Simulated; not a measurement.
Relaxation of C2H4N (intended: SMILES [CH2]N=C; every atom displaced at random, sigma 0.10 A). Method: CAM-B3LYP/def2-TZVP, unrestricted.

Input:
```yaml
crystal:
  periodic: [false, false, false]
  atoms:
    - { symbol: C, position_ang: [1.1825, -0.1723, -0.1598] }
    - { symbol: N, position_ang: [0.103, 0.686, -0.193] }
    - { symbol: C, position_ang: [-1.2946, 0.1685, 0.2095] }
    - { symbol: H, position_ang: [1.1684, -1.2731, -0.3165] }
    - { symbol: H, position_ang: [2.0309, 0.5542, -0.4785] }
    - { symbol: H, position_ang: [-1.9815, 0.702, -0.0306] }
    - { symbol: H, position_ang: [-1.2086, -0.6652, 0.9689] }
basis:
  gaussian: { orbitals: def2-TZVP }
hamiltonian:
  xc: cam_b3lyp
magnetization:
  spin_polarized: true
  initial_magnetization: 1
relax:
  f_tol: 0.004
  max_steps: 150
  escape_saddle: false
```

Output:

```
[...]
these checks for a lower state are left out or cut short: starts, cluster_reference, orbital_swaps, neighbouring_geometries, increment
integrals: 0.03 GiB planned
691 factors; their error is unknown
integrals: 0.07 GiB planned
227 factors; integrals over basis functions are off by at most 9.5e-7 eV
mean field: 0.46 GiB planned
mean field -3625.93152713 eV, -133.2505258774 hartree, gradient 1.9e-5 eV, S^2 0.794133; 0 other end points of the search recorded, 0 dependent functions left out
the calculation of the forces begins
reference -3625.93163544 eV, -133.2505298576 hartree; 12, 11 occupied and 105, 106 virtual orbitals, 691 factors
relax step   2: F+E_penalty+E_count = -3625.93152713 eV  Δ(F+E_penalty+E_count) = -1.818e0 eV  max|allowed force component| = 4.817e0 eV/Å  Δτ_max = 0.1967 Å  (46 SCF iters, accepted)
these checks for a lower state are left out or cut short: starts, cluster_reference, orbital_swaps, neighbouring_geometries, increment
integrals: 0.03 GiB planned
691 factors; their error is unknown
integrals: 0.07 GiB planned
227 factors; integrals over basis functions are off by at most 1.1e-6 eV
mean field: 0.47 GiB planned
mean field evaluation 32: about -3625.4983 eV, gradient 1.2e1 eV
mean field -3626.33874835 eV, -133.2654909811 hartree, gradient 1.3e-5 eV, S^2 0.784456; 0 other end points of the search recorded, 0 dependent functions left out
the calculation of the forces begins
reference -3626.33886075 eV, -133.2654951117 hartree; 12, 11 occupied and 105, 106 virtual orbitals, 691 factors
relax step   3: F+E_penalty+E_count = -3626.33874835 eV  Δ(F+E_penalty+E_count) = -4.072e-1 eV  max|allowed force component| = 1.067e0 eV/Å  Δτ_max = 0.2000 Å  (43 SCF iters, accepted)
these checks for a lower state are left out or cut short: starts, cluster_reference, orbital_swaps, neighbouring_geometries, increment
integrals: 0.03 GiB planned
691 factors; their error is unknown
integrals: 0.07 GiB planned
227 factors; integrals over basis functions are off by at most 8.7e-7 eV
mean field: 0.47 GiB planned
mean field -3626.42090091 eV, -133.2685100320 hartree, gradient 1.7e-5 eV, S^2 0.785551; 0 other end points of the search recorded, 0 dependent functions left out
the calculation of the forces begins
reference -3626.42101134 eV, -133.2685140903 hartree; 12, 11 occupied and 105, 106 virtual orbitals, 691 factors
relax step   4: F+E_penalty+E_count = -3626.42090091 eV  Δ(F+E_penalty+E_count) = -8.215e-2 eV  max|allowed force component| = 7.999e-1 eV/Å  Δτ_max = 0.0850 Å  (37 SCF iters, accepted)
these checks for a lower state are left out or cut short: starts, cluster_reference, orbital_swaps, neighbouring_geometries, increment
integrals: 0.03 GiB planned
691 factors; their error is unknown
integrals: 0.07 GiB planned
227 factors; integrals over basis functions are off by at most 8.8e-7 eV
mean field: 0.47 GiB planned
mean field -3626.48085010 eV, -133.2707131243 hartree, gradient 8.8e-5 eV, S^2 0.787521; 0 other end points of the search recorded, 0 dependent functions left out
the calculation of the forces begins
reference -3626.48095795 eV, -133.2707170877 hartree; 12, 11 occupied and 105, 106 virtual orbitals, 691 factors
relax step   5: F+E_penalty+E_count = -3626.48085010 eV  Δ(F+E_penalty+E_count) = -5.995e-2 eV  max|allowed force component| = 5.098e-1 eV/Å  Δτ_max = 0.1204 Å  (37 SCF iters, accepted)
these checks for a lower state are left out or cut short: starts, cluster_reference, orbital_swaps, neighbouring_geometries, increment
integrals: 0.03 GiB planned
691 factors; their error is unknown
integrals: 0.07 GiB planned
227 factors; integrals over basis functions are off by at most 1.4e-6 eV
mean field: 0.47 GiB planned
mean field -3626.50701468 eV, -133.2716746547 hartree, gradient 8.3e-5 eV, S^2 0.787462; 0 other end points of the search recorded, 0 dependent functions left out
the calculation of the forces begins
reference -3626.50712173 eV, -133.2716785888 hartree; 12, 11 occupied and 105, 106 virtual orbitals, 691 factors
relax step   6: F+E_penalty+E_count = -3626.50701468 eV  Δ(F+E_penalty+E_count) = -2.616e-2 eV  max|allowed force component| = 1.268e-1 eV/Å  Δτ_max = 0.1370 Å  (37 SCF iters, accepted)
these checks for a lower state are left out or cut short: starts, cluster_reference, orbital_swaps, neighbouring_geometries, increment
integrals: 0.03 GiB planned
691 factors; their error is unknown
integrals: 0.07 GiB planned
227 factors; integrals over basis functions are off by at most 1.4e-6 eV
mean field: 0.47 GiB planned
mean field evaluation 64: about -3626.5089 eV, gradient 2.1e-4 eV
mean field -3626.50891108 eV, -133.2717443463 hartree, gradient 1.1e-5 eV, S^2 0.787947; 0 other end points of the search recorded, 0 dependent functions left out
the calculation of the forces begins
reference -3626.50901820 eV, -133.2717482827 hartree; 12, 11 occupied and 105, 106 virtual orbitals, 691 factors
relax step   7: F+E_penalty+E_count = -3626.50891108 eV  Δ(F+E_penalty+E_count) = -1.896e-3 eV  max|allowed force component| = 7.379e-2 eV/Å  Δτ_max = 0.0299 Å  (37 SCF iters, accepted)
these checks for a lower state are left out or cut short: starts, cluster_reference, orbital_swaps, neighbouring_geometries, increment
integrals: 0.03 GiB planned
691 factors; their error is unknown
integrals: 0.07 GiB planned
227 factors; integrals over basis functions are off by at most 1.4e-6 eV
mean field: 0.47 GiB planned
mean field -3626.50933418 eV, -133.2717598948 hartree, gradient 8.1e-6 eV, S^2 0.787917; 0 other end points of the search recorded, 0 dependent functions left out
the calculation of the forces begins
reference -3626.50944125 eV, -133.2717638294 hartree; 12, 11 occupied and 105, 106 virtual orbitals, 691 factors
relax step   8: F+E_penalty+E_count = -3626.50933418 eV  Δ(F+E_penalty+E_count) = -4.231e-4 eV  max|allowed force component| = 1.140e-2 eV/Å  Δτ_max = 0.0077 Å  (38 SCF iters, accepted)
these checks for a lower state are left out or cut short: starts, cluster_reference, orbital_swaps, neighbouring_geometries, increment
integrals: 0.03 GiB planned
691 factors; their error is unknown
integrals: 0.07 GiB planned
227 factors; integrals over basis functions are off by at most 1.4e-6 eV
mean field: 0.47 GiB planned
mean field -3626.50934796 eV, -133.2717604012 hartree, gradient 7.8e-6 eV, S^2 0.787930; 0 other end points of the search recorded, 0 dependent functions left out
the calculation of the forces begins
reference -3626.50945505 eV, -133.2717643368 hartree; 12, 11 occupied and 105, 106 virtual orbitals, 691 factors
relax step   9: F+E_penalty+E_count = -3626.50934796 eV  Δ(F+E_penalty+E_count) = -1.378e-5 eV  max|allowed force component| = 8.024e-3 eV/Å  Δτ_max = 0.0027 Å  (38 SCF iters, accepted)
these checks for a lower state are left out or cut short: starts, cluster_reference, orbital_swaps, neighbouring_geometries, increment
integrals: 0.03 GiB planned
691 factors; their error is unknown
integrals: 0.07 GiB planned
227 factors; integrals over basis functions are off by at most 1.4e-6 eV
mean field: 0.47 GiB planned
mean field -3626.50935260 eV, -133.2717605718 hartree, gradient 7.6e-6 eV, S^2 0.787949; 0 other end points of the search recorded, 0 dependent functions left out
the calculation of the forces begins
reference -3626.50945969 eV, -133.2717645072 hartree; 12, 11 occupied and 105, 106 virtual orbitals, 691 factors
relax step  10: F+E_penalty+E_count = -3626.50935260 eV  Δ(F+E_penalty+E_count) = -4.644e-6 eV  max|allowed force component| = 1.972e-3 eV/Å  Δτ_max = 0.0007 Å  (38 SCF iters, accepted)
integrals: 0.03 GiB planned
691 factors; their error is unknown
integrals: 0.07 GiB planned
227 factors; integrals over basis functions are off by at most 1.4e-6 eV
mean field: 0.47 GiB planned
mean field evaluation 96: about -3622.8115 eV, gradient 2.9e1 eV
mean field -3626.50935260 eV, -133.2717605718 hartree, gradient 7.6e-6 eV, S^2 0.787949; 1 other end points of the search recorded, 0 dependent functions left out
the calculation of the forces begins
reference -3626.50945969 eV, -133.2717645072 hartree; 12, 11 occupied and 105, 106 virtual orbitals, 691 factors
Total energy: -3626.50945969 eV, -133.2717645072 hartree
Atom 0 at     1.106271    -0.058414    -0.244561 Å, force     0.001210    -0.000356     0.001092 eV/Å
Atom 1 at     0.020809     0.677341    -0.243712 Å, force     0.000315    -0.000571    -0.000962 eV/Å
Atom 2 at    -1.102796     0.170853     0.204035 Å, force    -0.001972    -0.000896     0.001190 eV/Å
Atom 3 at     1.108476    -1.088684     0.118303 Å, force    -0.000033     0.001063    -0.000824 eV/Å
Atom 4 at     2.029363     0.367001    -0.615723 Å, force     0.000134    -0.000290    -0.000054 eV/Å
Atom 5 at    -1.994051     0.784467     0.201169 Å, force     0.000341    -0.000253     0.000190 eV/Å
Atom 6 at    -1.167972    -0.852465     0.580490 Å, force     0.000006     0.001304    -0.000632 eV/Å
Dipole moment:    -0.009186    -0.299087     0.107643 e Å
```

Vibrations at the relaxed geometry, end of the output:

```
the calculation of the forces begins
reference -3626.50944558 eV, -133.2717639887 hartree; 12, 11 occupied and 105, 106 virtual orbitals, 691 factors
Total energy: -3626.50946032 eV, -133.2717645305 hartree
Atom 0 at     1.106271    -0.058414    -0.244561 Å, force     0.001242    -0.000355     0.001090 eV/Å
Atom 1 at     0.020809     0.677341    -0.243712 Å, force     0.000302    -0.000573    -0.000965 eV/Å
Atom 2 at    -1.102796     0.170853     0.204035 Å, force    -0.001930    -0.000901     0.001185 eV/Å
Atom 3 at     1.108476    -1.088684     0.118303 Å, force    -0.000056     0.001078    -0.000825 eV/Å
Atom 4 at     2.029363     0.367001    -0.615723 Å, force     0.000132    -0.000286    -0.000056 eV/Å
Atom 5 at    -1.994051     0.784467     0.201169 Å, force     0.000341    -0.000255     0.000193 eV/Å
Atom 6 at    -1.167972    -0.852465     0.580490 Å, force    -0.000030     0.001292    -0.000622 eV/Å
Dipole moment:    -0.009186    -0.299086     0.107643 e Å
Vibrations: 366.45 480.87 595.27 868.44 890.88 1110.98 1184.40 1292.18 1299.31 1505.36 1561.53 3057.26 3068.04 3220.09 3222.57 cm⁻¹, zero-point energy 1.470678 eV
```

Outcome: the intended bonds are there; minimum. <S²> = 0.79. Bonds are judged by distance (1.2 times the sum of covalent radii, 1.32 for bridging hydrogen, 1.5 where pieces are held stiffly; atoms across a flat four-ring of two O, N, S or halogen bridges, and doubly bridged s-block atoms, are not joined).
